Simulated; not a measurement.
Breaking the Se4–H5 bond in BH3Se (SMILES B[SeH]) (multiplicity 1 held, fragments rigid). Energies count from the point at 1.473 Å.
Geometry at that point (charge 0, multiplicity 1):
```xyz
5

B      0.45012    -0.03983    -1.50253
H     -0.28917    -0.55999    -2.27043
H      1.48655     0.43721    -1.81940
Se    -0.13171    -0.01088     0.31516
H      1.03018     0.69172     0.88710
```

R- and RO- levels are restricted; in cc, def2 and unpolarised 6-31G sets they are followed outwards from rest. Active spaces are followed from a long bond inwards. Levels need not reach the same state.

Cores are frozen in the correlated methods. Filled d and f shells under p-block atoms count as core.

Programs: an electronic-structure code with Gaussian orbitals. Each number belongs to the level named beside it.

R-PBE/cc-pVTZ gives 4.730 eV for the energy at R = 4.715 Å.

Where do these levels fall relative to PBE: R-r2SCAN/cc-pVTZ, R-wB97X-V/cc-pVTZ, R-MP2/cc-pVTZ, R-CCSD(T)/cc-pVTZ, SC-NEVPT2 on CASSCF(4,3)/cc-pVTZ, FIC-MRCISD+Q on CASSCF(4,3)/cc-pVTZ.

R-r2SCAN/cc-pVTZ 0.393; R-wB97X-V/cc-pVTZ 2.007; R-MP2/cc-pVTZ -0.427; R-CCSD(T)/cc-pVTZ -1.720; SC-NEVPT2 on CASSCF(4,3)/cc-pVTZ -1.430; FIC-MRCISD+Q on CASSCF(4,3)/cc-pVTZ -1.296 eV. 2 of 6 lie above PBE; the widest gap is to R-wB97X-V/cc-pVTZ. With the bond stretched this far, coupled cluster on a closed-shell reference breaks down: the R-CCSD(T) value, which falls below both multireference ones, reflects a failure of the method and is not the bond's true energy.

Doubts at one or more of the structures used: a restricted determinant that unrestricted orbitals would lower (R-PBE/cc-pVTZ, R-r2SCAN/cc-pVTZ, R-wB97X-V/cc-pVTZ, R-MP2/cc-pVTZ, R-CCSD(T)/cc-pVTZ); other coupled-cluster roots lie near (R-CCSD(T)/cc-pVTZ); T1 above 0.05 (R-CCSD(T)/cc-pVTZ); active orbitals that take no part (SC-NEVPT2 on CASSCF(4,3)/cc-pVTZ, FIC-MRCISD+Q on CASSCF(4,3)/cc-pVTZ).
